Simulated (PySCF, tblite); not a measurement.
Isomers of C7H6F3P. Level: GFN2-xTB in tblite, geometry and Hessian alike; calculated harmonic values, unscaled, isolated species. Errors from tens to a few hundred cm⁻¹ against measured bands are possible. Modes of hydrogen on phosphorus can be 10 to 20 % off. One conformer each.

Electronic energies: PBE0/pcSseg-1 single points on the GFN2-xTB geometries (PySCF, gas phase).

```csv
SMILES,"electronic energy, lowest = 0 (kcal/mol)"
C=CP(C#CC)C(F)=C(F)F,95.0
C=CC1=C(C)P1C(F)=C(F)F,83.4
C=Cc1c[pH]cc1C(F)(F)F,31.5
Cc1cccc(C(F)(F)F)p1,0.0
```

Question: How do GFN2-xTB zero-point energies change the relative energies?

Answer: 
| SMILES | ZPE (kcal/mol) | of it from modes above 1550 cm⁻¹ | electronic (kcal/mol) | with ZPE, lowest = 0 (kcal/mol) | lowest mode (cm⁻¹) | rings |
| --- | --- | --- | --- | --- | --- | --- |
| Cc1cccc(C(F)(F)F)p1 | 70.5 | 28.3 | 0.0 | 0.0 | 19 | 1 |
| C=Cc1c[pH]cc1C(F)(F)F | 67.9 | 30.1 | 31.5 | 28.8 | 46 | 1 |
| C=CC1=C(C)P1C(F)=C(F)F | 67.6 | 33.6 | 83.4 | 80.5 | 16 | 1 |
| C=CP(C#CC)C(F)=C(F)F | 66.9 | 34.2 | 95.0 | 91.4 | 3i | 0 |

The zero-point energies span 3.6 kcal/mol, from `C=CP(C#CC)C(F)=C(F)F` to `Cc1cccc(C(F)(F)F)p1`. Slightly imaginary modes are left out of the zero-point energy: `C=CP(C#CC)C(F)=C(F)F` 3.4i cm⁻¹. The order is unchanged.

Question: And how do the electronic energies of GFN2-xTB itself compare?

Answer: `Cc1cccc(C(F)(F)F)p1` 0.0; `C=Cc1c[pH]cc1C(F)(F)F` 29.4; `C=CC1=C(C)P1C(F)=C(F)F` 74.4; `C=CP(C#CC)C(F)=C(F)F` 80.5 kcal/mol, lowest = 0. Against the energies above, taken from the same isomer `Cc1cccc(C(F)(F)F)p1`, the largest difference is 14.5 kcal/mol.

Wall-clock times with 17 atoms in the input, where recorded: PBE0/pcSseg-1 NMR shielding in PySCF (4 runs), 48 s to 2.6 min each. They ran on one thread of Arm Neoverse V1 or Intel Xeon Platinum 8488C (where recorded). The times give a sense of scale. Some hosts were shared with other jobs, which can slow a run.
